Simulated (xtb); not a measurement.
C$_{3}$H$_{7}$O, doublet, from a rough starting geometry.

xtb was given this input:
```
$ xtb mol.xyz --gfn 2 --uhf 1 --opt vtight --json

# file mol.xyz
11

O     -0.15021304     1.60158792    -0.27021122
C     -0.18195309     0.22717108     0.25763949
H      0.67896257     1.98224051    -0.00404900
H     -0.13480932     0.29287895     1.30682308
C     -1.42526037    -0.34275971    -0.22903893
C      1.06108882    -0.54039902    -0.25806148
H      1.03941855    -0.57295457    -1.27894974
H     -2.33448242     0.20885650     0.11223335
H      1.98745645    -0.04377122     0.06398430
H     -1.55914548    -1.33459414     0.19940448
H      1.01706355    -1.58102752     0.15767733
```

Predict the dipole moment from GFN2-xTB (xtb).

2.20 D

Predict the total energy at the end of the optimisation from GFN2-xTB.

-13.9595 Eh
